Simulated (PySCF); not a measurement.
B(Me)2(OH)(NH3) (C₂H₁₀BNO), SMILES OB(C)C.N (of its parts, which are bonded in the computed structure), neutral, multiplicity 1.

Coordinates come from a PBE0-D3(BJ)/def2-SVP optimisation. The structure was generated by enumeration; whether it is a known compound was not checked. One conformer was computed; it need not be the lowest.

Level of theory: r2SCAN/def2-TZVP (PySCF).

Isolated molecule, no solvent.

Computed frontier levels, gap, dipole moment and polarisability:
highest occupied level: -5.97 eV
lowest empty level: 0.06 eV
orbital gap: 6.02 eV
dipole moment: 4.50 D
quadrupole, principal values (traceless, Buckingham form, about the centre of nuclear charge): -8.56, -0.94, 9.50 D·Å
mean static polarisability: 57.0 bohr³ (8.45 Å³)
polarisability, principal values: 54.4, 57.4, 59.4 bohr³
